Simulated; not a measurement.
**Energy profile**

The step: CH₄AlFO ([CH3][Al]([OH])[F]) + H₂S → CH₄AlFS ([CH3][Al]([F])[SH]) + H₂O (still joined by a long Al–O bond); bonds formed: O2–H5; dative contacts that become bonds: Al1–S6; bonds broken: H5–S6; bonds weakened to dative contacts: Al1–O2 (atoms numbered as in the saddle structure below).

Al1  (-0.344, 0.410, 0.356)
O2  (1.232, 1.244, 0.057)
C3  (-1.192, -0.505, -1.123)
F4  (-1.225, 1.285, 1.460)
H5  (1.646, 0.265, 0.938)
S6  (1.153, -1.000, 1.662)
H7  (1.372, 2.157, 0.318)
H8  (-0.464, -1.014, -1.761)
H9  (-1.742, 0.200, -1.755)
H10  (-1.910, -1.253, -0.773)
H11  (1.474, -1.788, 0.622)
(Å)

Electronic energies by CCSD(T) at an estimated basis limit (MP2 extrapolated from triple and quadruple zeta, plus CCSD(T) − MP2 in triple zeta), on PBE0-D4/def2-TZVP structures; CH$_{6}$AlFOS, closed shell; no counterpoise correction. Basis: def2-TZVPP and def2-QZVPP; cores frozen in the correlated methods. Extrapolation: Hartree–Fock as exp(−7.88 √X), correlation as X^−2.97.

**Question.** Give the profile in eV, counted from the separated reactants. (An estimate is asked for; the value comes from the calculation.)

**Answer.** The calculation gives:
```csv
point,eV
"separated: CH$_{4}$AlFO (linked as [CH3][Al]([OH])[F]; Al1, O2, C3, F4, H7, H8, H9, H10; singlet) + H$_{2}$S (H5, S6, H11; singlet)",0.000
start structure,-0.492
saddle,-0.072
end structure,-0.743
"separated: CH$_{4}$AlFS (linked as [CH3][Al]([F])[SH]; Al1, C3, F4, S6, H8, H9, H10, H11; singlet) + H$_{2}$O (O2, H5, H7; singlet)",0.246
```
The saddle lies below the separated reactants: the barrier is submerged.

T1 diagnostic: at most 0.012.

For scale, one of the runs: CCSD(T)/def2-TZVPP, 261 basis functions, launched by `dft run in.yaml --threads 8 --pin off --events-out ev --progress --plain --max-ram 19148MiB`. The run took 100 s on 8 CPU threads of an Arm Neoverse V1 (shared host), with 6.1 GiB of host memory at its peak.
